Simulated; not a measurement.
Reaction (atomization): `B1C=CC1` → B• + 3 C• + 5 H•

Gas-phase electronic energies from the program, PBE0-D4/def2-TZVP geometries. CCSD(T)/CBS adds triple-zeta CCSD(T) − MP2 to the extrapolated MP2 energy (def2 sets, frozen cores). This one scheme is used for every species, atoms too. Functionals use def2-TZVPP. No spin–orbit coupling; open shells (•) take unrestricted orbitals. Spin–orbit coupling would lower the free atoms: a little for B, C.

```
       level  ΔE (kJ/mol)
     BLYP-D4       3734.6
  r2SCANh-D4       3756.6
  r2SCAN0-D4       3731.4
CAM-B3LYP-D4       3761.1
```

Q: What does CCSD(T)/CBS give? (Best estimate.)

A: Computed: +3727.2 kJ/mol. The listed levels differ from it by 7.4, 29.4, 4.2, 33.9 kJ/mol.

Largest T1 diagnostic among the species: 0.014.

From BLYP to BHLYP (50 % exact exchange), in def2-TZVPP and without D4, ΔE moves by −65.1 kJ/mol: exact exchange takes away binding that semilocal exchange gives to molecules. At CCSD(T), def2-SVP lies −123.7 kJ/mol from the extrapolated value and def2-TZVPP −81.1 kJ/mol: correlation converges slowly with the basis, and small sets miss more of it in the bonded molecule than in its fragments. Leaving LDA and LC-ωPBE aside and taking each functional with its dispersion term where it has one, the values, not all of them listed here, spread over 202.5 kJ/mol, from BHLYP-D4 to PBE-D4. LDA lies +443.9 kJ/mol from PBE without D4, its usual overbinding.

For atomizations the MP2-based limit and the directly extrapolated one differ by several kJ/mol either way, and by 10 to 25 for some Ge, Se and Sn compounds, so smaller differences from it don't rank the levels.

Wall times of runs on species here (9 atoms): BLYP-D4/def2-TZVPP single point, 2.2 s; PBE0-D4/def2-TZVPP single point, 2.7 s; CCSD(T)/def2-SVP single point, 3.2 s; CAM-B3LYP-D4/def2-TZVPP single point, 3.5 s; PBE0-D4/def2-TZVP relaxation, 23 s; PBE0-D4/def2-TZVP vibrational analysis, 1.8 min. They ran on 2 threads of Arm Neoverse V1. The hosts were shared, and the program was a development build.
